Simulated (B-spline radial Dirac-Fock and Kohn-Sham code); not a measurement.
Method: relaxed Dirac-Fock hole states (ΔSCF) with Breit and QED corrections and a finite nucleus. Computed with a radial B-spline solver. Free neutral atoms up to Cf, the lines Kα1, Kβ1, Lα1, Lβ1, Lβ2, Lγ1, Lℓ and Mα1 where both subshells are closed (so no Lα of most 3d metals and no Mα of most lanthanides); Na, Y were not searched.

**Question.** Bk Lβ1 is computed at 20015.4 eV. Which of the searched lines of other elements lie within 160 eV and could overlap it in an energy-dispersive spectrum?

**Answer.** U Lγ1 at 20163.3 eV (+148).

**Question.** Ra Lα1 is computed at 12336.8 eV. Which of the searched lines of other elements lie within 114 eV and could overlap it in an energy-dispersive spectrum?

**Answer.** Am Lℓ at 12369.7 eV (+33); Tl Lβ2 at 12267.3 eV (-69).
